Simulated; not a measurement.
Reactions of `[SiH3][SiH2][O][SnH3]`.

Gas-phase electronic energies from the program, PBE0-D4/def2-TZVP geometries. CCSD(T)/CBS adds triple-zeta CCSD(T) − MP2 to the extrapolated MP2 energy (def2 sets, frozen cores). This one scheme is used for every species, atoms too. DFT in def2-TZVPP. No spin–orbit coupling; open shells (•) take unrestricted orbitals. Spin–orbit coupling would lower the free atoms: a little for O, Si; strongly for Sn. Elements past krypton have def2 core potentials. Bonds to Sn are less sure, by a few kJ/mol each and by 10 to 20 or more in all where they break to atoms, as the def2 sets lack core-valence functions. One conformer a species, not always the lowest. Close contacts that the SMILES don't draw, and that count in the energies: Cl···B 2.28 Å in `B[SiH2][SiH2]Cl`.

| reaction | CCSD(T)/CBS(def2) (kJ/mol) |
| --- | --- |
| `[SiH3][SiH2][O][SnH3]` + `FC([SiH3])[SiH2]S` → `F[CH]([SiH3])[SnH3]` + `[SiH3][SiH2]O[SiH2]S` | -63 |
| `[SiH3][SiH2][O][SnH3]` → `O[SiH2][SiH2][SnH3]` | 0 |
| `[SiH3][SiH2][O][SnH3]` + `BC=C` → `C=CB[SiH2][SiH3]` + `[OH][SnH3]` | 109 |
| `[SiH3][SiH2][O][SnH3]` + `N=CC[SiH3]` → `N=C[CH2][SnH3]` + `[SiH3]O[SiH2][SiH3]` | ? |
| `[SiH3][SiH2][O][SnH3]` + `O[SiH2]F` → `F[SiH2]O[SiH2][SiH3]` + `[OH][SnH3]` | 6 |
| `[SiH3][SiH2][O][SnH3]` + `CC=C(O)O` → `OC(O)=[CH][SnH3]` + `CO[SiH2][SiH3]` | 94 |
| `[SiH3][SiH2][O][SnH3]` + `CCO` → `CC[O][SnH3]` + `O[SiH2][SiH3]` | ? |
| `[SiH3][SiH2][O][SnH3]` + `O=C(O)O` → `O=C(O)O[SiH2][SiH3]` + `[OH][SnH3]` | 22 |
| `[SiH3][SiH2][O][SnH3]` → 8 H• + O• + 2 Si• + Sn• | ? |
| `[SiH3][SiH2][O][SnH3]` + `B[SiH2][SiH2]Cl` → `Cl[SiH2][O][SnH3]` + `B[SiH2][SiH2][SiH3]` | -50 |

Task: Fill in the missing values. (Estimate.)

Result: The calculation gave: `[SiH3][SiH2][O][SnH3]` + `N=CC[SiH3]` → `N=C[CH2][SnH3]` + `[SiH3]O[SiH2][SiH3]`: -60.4 kJ/mol; `[SiH3][SiH2][O][SnH3]` + `CCO` → `CC[O][SnH3]` + `O[SiH2][SiH3]`: +21.8 kJ/mol; `[SiH3][SiH2][O][SnH3]` → 8 H• + O• + 2 Si• + Sn•: +3486.7 kJ/mol.

Largest T1 diagnostic: 0.015, for `O=C(O)O[SiH2][SiH3]`.

Wall-clock times of runs on species here (6 to 14 atoms): PBE0-D4/def2-TZVPP single point (24 runs), 0.8 to 6 s each on 2 to 4 threads, plus one NVIDIA H100 GPU for one of the runs; PBE0-D4/def2-TZVP vibrational analysis (15 runs), 21 s to 6.5 min each on 2 to 4 threads. They ran on various AMD EPYC, Arm Neoverse and Intel Xeon processors (where recorded). Some hosts and some GPUs were shared, so the times are rough. The program was a development build.
